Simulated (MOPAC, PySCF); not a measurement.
CH3GeNO, SMILES `[CH](=O)[Ge][NH2]` (lower singlet), neutral singlet in the gas phase. This singlet lies 1.69 eV below the relaxed triplet at the level frozen-core CCSD(T)/cc-pVDZ // PBE0-D3(BJ)/def2-TZVP (unnamed code).

Cartesian coordinates (Å):
SMILES: [NH2][Ge][CH]=O
```xyz
7

N      1.3435    -0.1007     0.2053
Ge     0.5292     1.0021    -0.9574
C     -1.3253     0.2741    -0.2667
O     -1.4019    -0.5742     0.5851
H      0.7900    -0.7023     0.8056
H      2.3387    -0.1893     0.3243
H     -2.2742     0.6811    -0.6960
```
Charge 0, multiplicity 1.

All levels are single points at this geometry (PBE0-D3(BJ)/def2-TZVP); Pople sets use spherical d functions. Orbital energies aren't observables, and empty levels follow the basis.

```
level                           HOMO (eV)  LUMO (eV)  gap (eV)  dipole (D)  vertical IE, Delta-SCF (eV)
------------------------------  ---------  ---------  --------  ----------  ---------------------------
PBE0-D3(BJ)/def2-TZVP in PySCF      -6.09      -2.45      3.64        1.32                            –
PBE/6-31G* in PySCF                 -4.66      -3.05      1.61        1.01                         7.90
HF/6-31G* in PySCF                  -8.79       0.87      9.66        1.60                         7.67
PM3 in MOPAC                        -8.20      -0.51      7.69        2.30                            –
PM6 in MOPAC                        -8.14      -0.99      7.15        1.75                            –
PM7 in MOPAC                        -7.99      -1.08      6.90        1.99                            –
```
